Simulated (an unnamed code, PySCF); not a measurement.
Lewis adduct: BGeH5 (SMILES [BH2][GeH3]) (first 7 atoms) with H2O (SMILES O); geometry from B3LYP-D3(BJ)/def2-TZVP, rigid monomers moved along the line of their centres of mass till B1···O8 is 2.30 Å.
(charge 0, multiplicity 1):
```xyz
10

B      1.223     0.288     0.802
Ge    -0.619    -0.018    -0.129
H      2.033    -0.566     0.588
H      1.627     1.413     0.764
H     -0.564     0.027    -1.670
H     -1.246    -1.397     0.237
H     -1.707     1.010     0.294
O      1.245     0.091     3.090
H      0.874    -0.785     3.265
H      0.609     0.746     3.411
```

Quantity: the interaction energy.

Interaction energies are E(AB) − E(A) − E(B) at the monomers' geometry in the complex; basis-set methods are counterpoise corrected.

Frozen-core correlation. Filled d and f shells under p-block atoms count as core. CBS: X⁻³ extrapolation of the correlation energy, Hartree–Fock from the larger set.

Codes used: unnamed code; PySCF for the dispersion terms. Values without a source in brackets are computed.

Costs are ratios of core time to PBE/def2-TZVPPD (roughly 15 s), for whole runs (searches for the state included, and forces where a run took them) on one shared machine, so rough; each difference counts from -55.0 kJ/mol (MP2/CBS(aug-cc-pVDZ, aug-cc-pVTZ) + ΔCCSD(T)/aug-cc-pVDZ, a level with limits of its own).

```json
[
 {"level": "PBE/def2-TZVPPD", "basis functions": "250", "cost": "×1"},
 {"level": "PBE-D3(BJ)/def2-TZVPPD", "basis functions": "250", "cost": "×1"},
 {"level": "MP2/aug-cc-pVTZ", "basis functions": "312", "cost": "×1"},
 {"level": "PBE0/def2-TZVPPD", "basis functions": "250", "cost": "×1"},
 {"level": "PBE0-D3(BJ)/def2-TZVPPD", "basis functions": "250", "cost": "×1"},
 {"level": "B3LYP/def2-TZVPPD", "basis functions": "250", "cost": "×1"},
 {"level": "B3LYP-D3(BJ)/def2-TZVPPD", "basis functions": "250", "cost": "×1"},
 {"level": "r2SCAN/def2-TZVPPD", "basis functions": "250", "cost": "×2"},
 {"level": "r2SCAN-D3(BJ)/def2-TZVPPD", "basis functions": "250", "cost": "×2"},
 {"level": "wB97X-V/def2-TZVPPD", "basis functions": "250", "cost": "×3"},
 {"level": "wB97M-V/def2-TZVPPD", "basis functions": "250", "cost": "×3"},
 {"level": "CCSD(T)/aug-cc-pVDZ", "basis functions": "145", "cost": "×5"}
]
```

Q: Which is the cheapest listed level whose difference stays within 1.0 kJ/mol?

A: MP2/aug-cc-pVTZ (-0.5 kJ/mol, cost ×1).

Each difference (kJ/mol): PBE/def2-TZVPPD -5.8; PBE-D3(BJ)/def2-TZVPPD -10.1; MP2/aug-cc-pVTZ -0.5; PBE0/def2-TZVPPD -2.4; PBE0-D3(BJ)/def2-TZVPPD -6.3; B3LYP/def2-TZVPPD 4.5; B3LYP-D3(BJ)/def2-TZVPPD -2.6; r2SCAN/def2-TZVPPD -8.4; r2SCAN-D3(BJ)/def2-TZVPPD -9.9; wB97X-V/def2-TZVPPD -3.0; wB97M-V/def2-TZVPPD -4.7; CCSD(T)/aug-cc-pVDZ 2.7.
